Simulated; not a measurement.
A set of 12 reactions (ligand exchange), with CCSD(T)/CBS values in kJ/mol:

| reaction | ΔE |
| --- | --- |
| `[CH3][Ti]12345678([F])([C@H]9[C@@H]1[C@@H]2[C@@H]3[C@H]94)[C@H]1[C@@H]5[C@@H]6[C@@H]7[C@H]18` + HCl → `[CH3][Ti]12345678([Cl])([C@H]9[C@@H]1[C@@H]2[C@@H]3[C@H]94)[C@H]1[C@@H]5[C@@H]6[C@@H]7[C@H]18` + H–F | -10.8 |
| `[O]=[W]([OH])([OH])([OH])[Cl]` + HCl → `[O]=[W]([OH])([OH])([Cl])[Cl]` + H₂O | -39.0 |
| `[SiH3][SnH]([SiH3])[SiH3]` + `[OH][In]([Cl])[Cl]` → `[SiH3][O][In]([Cl])[Cl]` + `[SiH3][SnH2][SiH3]` | -62.2 |
| `[CH3][Ti]12345678([Cl])([C@H]9[C@@H]1[C@@H]2[C@@H]3[C@H]94)[C@H]1[C@@H]5[C@@H]6[C@@H]7[C@H]18` + H–F → `[CH3][Ti]12345678([F])([C@H]9[C@@H]1[C@@H]2[C@@H]3[C@H]94)[C@H]1[C@@H]5[C@@H]6[C@@H]7[C@H]18` + HCl | 10.8 |
| `C[O][Bi]([CH3])[F]` + H–F → `[CH3][Bi]([F])[F]` + CH₃OH | -30.7 |
| `C[O][Bi]([CH3])[F]` + H–F → `C[O][Bi]([F])[F]` + CH₄ | -98.8 |
| `CC[N](C)[Zr]([OH])([OH])[OH]` + HCl → `[OH][Zr]([OH])([OH])[Cl]` + `CCNC` | -109.4 |
| `[O]=[W]([OH])([OH])([OH])[Cl]` + H–F → `[O]=[W]([OH])([OH])([F])[Cl]` + H₂O | -39.1 |
| `[SiH3][SnH]([SiH3])[SiH3]` + `[OH][Ge][Cl]` → `[SiH3][O][Ge][Cl]` + `[SiH3][SnH2][SiH3]` | -58.6 |
| `[SiH3][SnH]([SiH3])[SiH3]` + `F[SiH2]N[SiH3]` → `F[SiH2]N([SiH3])[SiH3]` + `[SiH3][SnH2][SiH3]` | -16.1 |
| `[CH3][Ti]12345678([Cl])([C@H]9[C@@H]1[C@@H]2[C@@H]3[C@H]94)[C@H]1[C@@H]5[C@@H]6[C@@H]7[C@H]18` + HCl → `[Cl][Ti]12345678([Cl])([C@H]9[C@@H]1[C@@H]2[C@@H]3[C@H]94)[C@H]1[C@@H]5[C@@H]6[C@@H]7[C@H]18` + CH₄ | -173.1 |
| `[SiH3][SnH]([SiH3])[SiH3]` + `C=NCO` → `C=NCO[SiH3]` + `[SiH3][SnH2][SiH3]` | -51.5 |

Gas-phase electronic energies from the program, PBE0-D4/def2-TZVP geometries. CBS: MP2 limit from def2 TZ/QZ plus the TZ coupled-cluster correction, frozen cores. This one scheme is used for every species. DFT in def2-TZVPP. B3LYP here is the variant with VWN-RPA as its local correlation; programs differ in this. Elements past krypton have def2 core potentials. For Bi, Ge, In, Sn, Ti, W, Zr outer-core shells are correlated without core-valence functions, which leaves a few kJ/mol of doubt a bond. Scalar relativity is left out up to krypton. One conformer a species, not always the lowest.

Give the mean, mean absolute and largest difference (level minus CCSD(T)/CBS, kJ/mol) for: PBE-D4, r2SCAN-D4, PBE0-D4, B3LYP-D4, ωB97M-V, B2PLYP, PBE0, B3LYP, MP2/def2-TZVPP, SCS-MP2/def2-TZVPP, CCSD/def2-TZVPP, CCSD(T)/def2-TZVPP, MP2/def2-QZVPP, SCS-MP2/def2-QZVPP. (Best estimate.)

Computed: 
```json
{"level": "PBE-D4", "mean": "3.2", "mean absolute": "11.9", "largest": "24.4"}
{"level": "r2SCAN-D4", "mean": "-4.2", "mean absolute": "9.6", "largest": "22.1"}
{"level": "PBE0-D4", "mean": "1.3", "mean absolute": "8.0", "largest": "15.2"}
{"level": "B3LYP-D4", "mean": "-4.1", "mean absolute": "7.5", "largest": "18.5"}
{"level": "ωB97M-V", "mean": "-4.0", "mean absolute": "7.6", "largest": "16.5"}
{"level": "B2PLYP", "mean": "-5.6", "mean absolute": "7.7", "largest": "-14.2"}
{"level": "PBE0", "mean": "-0.3", "mean absolute": "10.6", "largest": "17.2"}
{"level": "B3LYP", "mean": "-6.6", "mean absolute": "13.0", "largest": "31.7"}
{"level": "MP2/def2-TZVPP", "mean": "0.0", "mean absolute": "8.5", "largest": "-21.8"}
{"level": "SCS-MP2/def2-TZVPP", "mean": "-3.0", "mean absolute": "5.5", "largest": "-10.6"}
{"level": "CCSD/def2-TZVPP", "mean": "-0.7", "mean absolute": "7.4", "largest": "15.4"}
{"level": "CCSD(T)/def2-TZVPP", "mean": "0.5", "mean absolute": "4.5", "largest": "7.2"}
{"level": "MP2/def2-QZVPP", "mean": "-0.7", "mean absolute": "8.0", "largest": "-26.0"}
{"level": "SCS-MP2/def2-QZVPP", "mean": "-3.7", "mean absolute": "6.1", "largest": "-11.2"}
```

The largest T1 diagnostic in the set is 0.022, for `[O]=[W]([OH])([OH])([OH])[Cl]` (customary mark 0.02).

CCSD(T)/CBS is a level of theory with its own doubt, and the functionals carry their triple-zeta basis error, so these figures describe this set and don't rank the functionals.

Wall times of runs on species here (2 to 26 atoms): PBE-D4/def2-TZVPP single point (27 runs), 0.2 to 11 s each on 2 to 11 threads, plus one NVIDIA H100 GPU for 4 of the runs; B3LYP-D4/def2-TZVPP single point (27 runs), 0.25 to 15 s each on 2 to 11 threads, plus one NVIDIA H100 GPU for 4 of the runs; CCSD(T)/def2-QZVPP single point (7 runs), 0.75 to 87 s each on 2 threads, plus one NVIDIA H100 GPU for 2 of the runs; wB97M-V/def2-TZVPP single point (27 runs), 0.55 to 26 s each on 2 to 11 threads, plus one NVIDIA H100 GPU for 4 of the runs; PBE0-D4/def2-TZVP relaxation (27 runs), 0.65 s to 2.8 min each on 2 to 11 threads, plus one NVIDIA H100 GPU for 6 of the runs; PBE0-D4/def2-TZVP vibrational analysis (21 runs), 0.8 s to 5.6 min each on 2 to 4 threads, plus one NVIDIA H100 GPU for one of the runs. They ran on various AMD EPYC, Arm Neoverse and Intel Xeon processors (where recorded). Some hosts and some GPUs were shared, and the program was a development build.
